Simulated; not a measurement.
Values are calculated unless marked as measured or tabulated.
The zirconium ion Zr14+, 26 electrons, occupied as [Ne] 3s1 3p6 3d8 4p1 (not the ground configuration).

Level of theory: scalar-relativistic Kohn-Sham, PBE, spin-polarised, spherical densities, finite nucleus; open shells are filled with parallel spins first (spin-orbit coupling, left out, can overturn this in heavy ions); Fermi nuclear charge, rms radius 4.2694 fm (a radial shooting solver on a logarithmic mesh with Libxc functionals).

Energy parts (eV):
total: -95282.638
kinetic: 98027.973
electron-nucleus: -219862.570
Hartree: 29314.068
exchange-correlation: -2762.109

Orbitals (lengths in bohr, moments of r in powers of bohr; <r^-3> diverges for s and p1/2):
1s up: occ. 1; eigenvalue (eV) -18215.16; <r^4> 8.867e-06; <r> 0.03706
1s down: occ. 1; eigenvalue (eV) -18213.59; <r^4> 8.866e-06; <r> 0.03706
2s up: occ. 1; eigenvalue (eV) -2851.545; <r^4> 0.001659; <r> 0.1623
2s down: occ. 1; eigenvalue (eV) -2847.100; <r^4> 0.001653; <r> 0.1622
2p up: occ. 3; eigenvalue (eV) -2585.464; <r^-3> 2160; <r^4> 0.001188; <r> 0.1414
2p down: occ. 3; eigenvalue (eV) -2581.724; <r^-3> 2163; <r^4> 0.001183; <r> 0.1413
3s up: occ. 1; eigenvalue (eV) -751.7817; <r^4> 0.07582; <r> 0.4424
3s down: occ. 0; eigenvalue (eV) -744.0565; <r^4> 0.07647; <r> 0.4433
3p up: occ. 3; eigenvalue (eV) -664.4278; <r^-3> 383.5; <r^4> 0.08026; <r> 0.4407
3p down: occ. 3; eigenvalue (eV) -656.7327; <r^-3> 381.0; <r^4> 0.08111; <r> 0.4417
3d up: occ. 5; eigenvalue (eV) -524.4723; <r^-3> 52.14; <r^4> 0.07581; <r> 0.4152
3d down: occ. 3; eigenvalue (eV) -516.6163; <r^-3> 52.03; <r^4> 0.07701; <r> 0.4164
4s up: occ. 0; eigenvalue (eV) -314.3240; <r^4> 1.513; <r> 0.9635
4s down: occ. 0; eigenvalue (eV) -309.3550; <r^4> 1.514; <r> 0.9639
4p up: occ. 1; eigenvalue (eV) -284.3383; <r^-3> 98.63; <r^4> 1.799; <r> 1.000
4p down: occ. 0; eigenvalue (eV) -279.3667; <r^-3> 98.82; <r^4> 1.799; <r> 1.000
4d up: occ. 0; eigenvalue (eV) -238.0001; <r^-3> 12.83; <r^4> 2.350; <r> 1.054
4d down: occ. 0; eigenvalue (eV) -233.0261; <r^-3> 12.95; <r^4> 2.351; <r> 1.054
4f up: occ. 0; eigenvalue (eV) -193.2537; <r^-3> 2.068; <r^4> 2.652; <r> 1.078
4f down: occ. 0; eigenvalue (eV) -188.3341; <r^-3> 2.048; <r^4> 2.672; <r> 1.080
5p up: occ. 0; eigenvalue (eV) -160.3270; <r^-3> 41.93; <r^4> 16.33; <r> 1.761

The highest occupied level is 4p up at -284.34 eV. The configuration is held as typed, so some empty levels lie below it. The density falls to 0.001 e/bohr^3 at r = 1.91 bohr. Summed over all electrons, <r^2> = 4.553 bohr^2, which gives a Langevin (diamagnetic) susceptibility term of -3.61 x 10^-6 cm^3/mol.

Timing: the calculation behind this needed 0.18 s of wall time on one thread (processor not recorded).
